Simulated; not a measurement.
Reactions of C2H6SSi, SMILES `[SiH3]CC=S`.

Computed with an electronic-structure code on PBE0-D4/def2-TZVP structures; ΔE is electronic, products minus reactants. CBS: MP2 limit from def2 TZ/QZ plus the TZ coupled-cluster correction, frozen cores. This one scheme is used for every species. Double bonds are as drawn, so ΔE can hold a change between cis and trans. Functionals use def2-TZVPP. B3LYP here is the variant with VWN-RPA as its local correlation; programs differ in this. def2 core potentials past Kr. For Y outer-core shells are correlated without core-valence functions, which leaves a few kJ/mol of doubt a bond. One conformer a species, not always the lowest.

```json
{"reaction": "`[SiH3]CC=S` → `C[Si]SC`", "CCSD(T)/CBS(def2) (kJ/mol)": "?"}
{"reaction": "`[SiH3]CC=S` + `CO[Si](O)(Cl)Cl` → `O[Si]([SiH3])(Cl)Cl` + `COCC=S`", "CCSD(T)/CBS(def2) (kJ/mol)": "195"}
{"reaction": "`[SiH3]CC=S` + `C[N](C)[Y]([OH])[OH]` → `C[N](C)[Y]([OH])[O][SiH3]` + `CC=S`", "CCSD(T)/CBS(def2) (kJ/mol)": "-114"}
{"reaction": "`[SiH3]CC=S` + `C[O][AlH2]` → `[AlH2][O]C[SiH3]` + `CC=S`", "CCSD(T)/CBS(def2) (kJ/mol)": "18"}
{"reaction": "`[SiH3]CC=S` + `C=C` → `C=CC=S` + `C[SiH3]`", "CCSD(T)/CBS(def2) (kJ/mol)": "?"}
{"reaction": "`[SiH3]CC=S` + `C=N[SiH](C)Cl` → `C=N[SiH]([SiH3])Cl` + `CCC=S`", "CCSD(T)/CBS(def2) (kJ/mol)": "55"}
{"reaction": "`[SiH3]CC=S` + `B[SiH2]O` → `B[SiH2]OC[SiH3]` + `C=S`", "CCSD(T)/CBS(def2) (kJ/mol)": "98"}
{"reaction": "`[SiH3]CC=S` + CH₃NH₂ → `CNCC=S` + SiH₄", "CCSD(T)/CBS(def2) (kJ/mol)": "64"}
{"reaction": "`[SiH3]CC=S` + `O[CH2][AlH][Cl]` → `[SiH3]O[CH2][AlH][Cl]` + `CC=S`", "CCSD(T)/CBS(def2) (kJ/mol)": "?"}
{"reaction": "`[SiH3]CC=S` + `C/C=C/CF` → `FC/C=C/[SiH3]` + `CCC=S`", "CCSD(T)/CBS(def2) (kJ/mol)": "8"}
```

(1) Fill in the missing values. (Best estimate.)

Largest T1 diagnostic: 0.016, for `C=S`.

Results:

(1) Computed: `[SiH3]CC=S` → `C[Si]SC`: -61.4 kJ/mol; `[SiH3]CC=S` + `C=C` → `C=CC=S` + `C[SiH3]`: -26.6 kJ/mol; `[SiH3]CC=S` + `O[CH2][AlH][Cl]` → `[SiH3]O[CH2][AlH][Cl]` + `CC=S`: -96.1 kJ/mol.

Wall-clock times of runs on species here (4 to 17 atoms): PBE0-D4/def2-TZVPP single point (26 runs), 0.45 to 4.9 s each on 2 to 4 threads, plus one NVIDIA H100 GPU for 3 of the runs; PBE0-D4/def2-TZVP vibrational analysis (18 runs), 9 s to 3.6 min each on 2 to 4 threads, plus one NVIDIA H100 GPU for one of the runs. They ran on various AMD EPYC, Arm Neoverse and Intel Xeon processors (where recorded). Some hosts and some GPUs were shared with other jobs. The program was a development build.
